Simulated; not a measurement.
The americium ion Am2+, 93 electrons, occupied as [Rn] 5f7 (the NIST ground configuration). Method: scalar-relativistic Kohn-Sham, B86b exchange with PBE correlation, spin-polarised, spherical densities, point nucleus; open shells are filled with parallel spins first (spin-orbit coupling, left out, can overturn this in heavy ions); computed with a radial shooting solver on a logarithmic mesh with Libxc functionals.

Radial electron density D(r) = 4 pi r^2 rho(r):

| r (bohr) | D(r) (e/bohr) | spin D(r) |
|---|---|---|
| 0.0005282 | 11.62 | -0.0000294 |
| 0.00061 | 14.07 | -0.0000355 |
| 0.0007101 | 17.17 | -0.0000431 |
| 0.0008201 | 20.67 | -0.0000517 |
| 0.0009547 | 25.06 | -0.0000623 |
| 0.001103 | 29.95 | -0.0000739 |
| 0.001273 | 35.64 | -0.0000872 |
| 0.001482 | 42.58 | -0.000103 |
| 0.001712 | 50.08 | -0.000120 |
| 0.001993 | 58.99 | -0.000139 |
| 0.002302 | 68.32 | -0.000159 |
| 0.002658 | 78.40 | -0.000179 |
| 0.003095 | 89.60 | -0.000201 |
| 0.003574 | 100.4 | -0.000219 |
| 0.004161 | 111.5 | -0.000237 |
| 0.004805 | 121.2 | -0.000250 |
| 0.005549 | 129.3 | -0.000260 |
| 0.00646 | 135.4 | -0.000267 |
| 0.007461 | 138.4 | -0.000274 |
| 0.008686 | 138.3 | -0.000288 |
| 0.01003 | 135.3 | -0.000319 |
| 0.01158 | 130.4 | -0.000382 |
| 0.01349 | 124.8 | -0.000509 |
| 0.01558 | 121.4 | -0.000712 |
| 0.01813 | 122.5 | -0.00105 |
| 0.02094 | 129.5 | -0.00150 |
| 0.02418 | 142.6 | -0.00209 |
| 0.02815 | 160.6 | -0.00288 |
| 0.03251 | 177.0 | -0.00373 |
| 0.03785 | 187.5 | -0.00458 |
| 0.04371 | 186.9 | -0.00488 |
| 0.05048 | 176.2 | -0.00350 |
| 0.05877 | 160.1 | 0.00294 |
| 0.06788 | 150.0 | 0.0200 |
| 0.07839 | 152.1 | 0.0588 |
| 0.09126 | 166.5 | 0.142 |
| 0.1054 | 180.3 | 0.281 |
| 0.1227 | 179.7 | 0.509 |
| 0.1417 | 159.8 | 0.801 |
| 0.1636 | 132.1 | 1.13 |
| 0.1905 | 114.5 | 1.42 |
| 0.22 | 117.8 | 1.53 |
| 0.2561 | 130.7 | 1.35 |
| 0.2958 | 131.4 | 0.913 |
| 0.3416 | 112.0 | 0.361 |
| 0.3977 | 80.33 | -0.0151 |
| 0.4593 | 56.59 | 0.170 |
| 0.5347 | 45.91 | 1.14 |
| 0.6175 | 43.64 | 2.69 |
| 0.7131 | 40.45 | 4.39 |
| 0.8302 | 33.14 | 5.75 |
| 0.9588 | 25.19 | 6.25 |
| 1.116 | 18.73 | 5.88 |
| 1.289 | 14.71 | 4.93 |
| 1.489 | 11.57 | 3.71 |
| 1.733 | 8.355 | 2.45 |
| 2.002 | 5.454 | 1.49 |
| 2.33 | 2.984 | 0.791 |
| 2.691 | 1.440 | 0.394 |
| 3.108 | 0.5926 | 0.181 |
| 3.618 | 0.1943 | 0.0723 |
| 4.178 | 0.05688 | 0.0271 |
| 4.864 | 0.01299 | 0.00805 |
| 5.618 | 0.002696 | 0.00206 |

D(r) has 4 maxima, at r = 0.00802, 0.0404, 0.113, 0.277 bohr, and minima at 0.0163, 0.0712, 0.198 bohr, inside which lie 1.82, 10.78, 30.09 electrons.

The calculation behind this took 0.3 s of wall time on one thread (processor not recorded).
